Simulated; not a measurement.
Spin polarisation of the 6d6 shell in Hs. Start: [Rn] 5f14 6d(up 3, down 3) 7s2; electrons of 6d are moved from spin down to spin up, other shells keep equal spins. Calculated with a radial shooting solver on a logarithmic mesh with Libxc functionals: scalar-relativistic Kohn-Sham, PBE, spin-polarised, spherical densities, finite nucleus; Fermi nuclear charge, rms radius of each element as measured or else 0.836 A^(1/3) + 0.57 fm.

| moment (Bohr magnetons) | E - E(0) (eV) | e(6d up) (eV) | e(6d down) (eV) | 7s down minus up (eV) | 5f down minus up (eV) | 6p down minus up (eV) |
|---|---|---|---|---|---|---|
| 0 | 0.000 | -5.162 | -5.162 | 0.000 | 0.000 | 0.000 |
| 1 | -0.131 | -5.411 | -4.884 | 0.413 | 0.100 | 0.417 |
| 2 | -0.526 | -5.631 | -4.577 | 0.829 | 0.201 | 0.835 |
| 3 | -1.186 | -5.823 | -4.238 | 1.250 | 0.301 | 1.254 |
| 4 | -2.112 | -5.985 | -3.865 | 1.678 | 0.401 | 1.674 |

At moment 4 the spin-polarisation energy is -2.112 eV and the 6d exchange splitting 2.121 eV, that is 0.530 eV per Bohr magneton; E = -I m^2/4 would give I = 0.528 eV.

Cost: 5 timed runs behind this took 0.35 to 0.36 s of wall time each (median 0.35 s), on one thread (processor not recorded).
